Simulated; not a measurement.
Reactions of CH5FNSc (`[CH3][Sc]([NH2])[F]`).

Gas-phase electronic energies from the program, PBE0-D4/def2-TZVP geometries. CCSD(T)/CBS is the MP2 limit (def2-TZVPP, def2-QZVPP) plus CCSD(T) − MP2 in def2-TZVPP, frozen cores. This one scheme is used for every species. Elements past krypton have def2 core potentials. For Nb, Sc outer-core shells are correlated without core-valence functions, which leaves a few kJ/mol of doubt a bond. Scalar relativity is left out up to krypton. Each species was taken in one conformer, which may not be the lowest.

(1) Order these by ΔE at CCSD(T)/CBS, lowest first. (Best estimate.)
A. `[CH3][Sc]([NH2])[F]` + `CCC(C)F` → `[CH3][Sc]([F])[F]` + `CCC(C)N`
B. `[CH3][Sc]([NH2])[F]` + NH₃ → `[CH3][Sc]([NH2])[NH2]` + H–F
C. `[CH3][Sc]([NH2])[F]` + NH₃ → `[NH2][Sc]([NH2])[F]` + CH₄
D. `[CH3][Sc]([NH2])[F]` + H₂O → `[NH2][Sc]([OH])[F]` + CH₄
E. `[CH3][Sc]([NH2])[F]` + HCl → `[CH3][Sc]([NH2])[Cl]` + H–F
F. `[CH3][Sc]([NH2])[F]` + `[NH2][Nb]([OH])([F])=[S]` → `[NH2][Sc]([OH])[F]` + `[CH3][Nb]([NH2])([F])=[S]`
G. `[CH3][Sc]([NH2])[F]` + CH₃OH → `C[O][Sc]([CH3])[F]` + NH₃

Largest T1 diagnostic: 0.023, for `[NH2][Nb]([OH])([F])=[S]`.

Answers

(1) D (-2.05 eV), C (-1.29 eV), A (-1.20 eV), G (-0.85 eV), F (-0.57 eV), E (-0.01 eV), B (+1.31 eV).

Wall-clock times of runs on species here (2 to 16 atoms): PBE0-D4/def2-TZVPP single point (17 runs), 0.15 to 4.2 s each; PBE0-D4/def2-TZVP vibrational analysis (17 runs), 0.8 s to 4 min each. They ran on 2 to 4 threads of various AMD EPYC, Arm Neoverse and Intel Xeon processors (where recorded). Some hosts were shared, and the program was a development build.
